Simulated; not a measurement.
**Reading a saddle point**

A first-order saddle point of SiNH₉O₂, singlet, PBE0-D4/def2-TZVP, with one imaginary mode of 1177i cm⁻¹:

| atom | x (Å) | y (Å) | z (Å) |
| --- | --- | --- | --- |
| Si1 | -0.6414 | -0.5978 | 0.5225 |
| H2 | 0.7334 | 0.3817 | 0.8873 |
| H3 | -1.8139 | -1.4079 | -0.0175 |
| H4 | -0.1426 | -1.5250 | 1.5776 |
| N5 | -1.5457 | 0.8272 | 0.8004 |
| H6 | 1.1288 | -0.0907 | -1.2223 |
| O7 | 0.2447 | -0.8851 | -1.0104 |
| H8 | 1.4116 | 0.7390 | 0.0533 |
| O9 | 1.8805 | 0.7940 | -0.9610 |
| H10 | -2.5507 | 0.8213 | 0.7475 |
| H11 | -1.1620 | 1.6543 | 1.2240 |
| H12 | -0.3290 | -1.1893 | -1.7176 |
| H13 | 2.7865 | 0.4783 | -0.8837 |

Computed with an electronic-structure code (basis: def2-TZVPP and def2-QZVPP); correlated methods freeze the cores. Extrapolation: Hartree–Fock as exp(−7.88 √X), correlation as X^−2.97.

Task: Which contacts change along the imaginary mode, and what lies on either side? (A judgement: the text doesn't fix the answer.)

Result: The calculation gives: The step is SiNH₅ ([NH2][SiH3]) + H₂O + H₂O → SiNH₅O ([NH2][SiH2][OH]) + H₂O + H₂, with the molecules in contact on both sides. Shortening one way: Si1–O7, H2–H8, H6–O9; lengthening the same way: Si1–H2, H6–O7, H8–O9.
| pair | one side (Å) | saddle (Å) | other side (Å) |
| --- | --- | --- | --- |
| Si1–O7 | 2.96 | 1.79 | 1.67 |
| H2–H8 | 2.07 | 1.13 | 0.75 |
| H6–O9 | 1.89 | 1.19 | 0.97 |
| Si1–H2 | 1.49 | 1.73 | 5.04 |
| H6–O7 | 0.97 | 1.21 | 1.98 |
| H8–O9 | 0.96 | 1.12 | 2.50 |

Task: Which side is lower, and how far does the saddle lie above each? (Judge from chemistry; the value comes from the calculation.)

Result: By the calculation: The side with Si1–O7, H2–H8, H6–O9 short is lower by 0.887 eV; the saddle lies 2.095 eV above it and 1.208 eV above the other (CCSD(T) at an estimated basis limit (MP2 extrapolated from triple and quadruple zeta, plus CCSD(T) − MP2 in triple zeta); electronic energies).

T1 diagnostic: at most 0.011.

Labels in which every atom is bracketed show which atoms are joined, not bond orders.

For scale, one of the runs: CCSD(T)/def2-TZVPP, 261 basis functions, launched by `dft run in.yaml --threads 8 --pin off --events-out ev --progress --plain --max-ram 19148MiB`. Hardware: 8 CPU threads of an Arm Neoverse V2, shared host. Wall time 73 s; peak host memory 6.4 GiB.
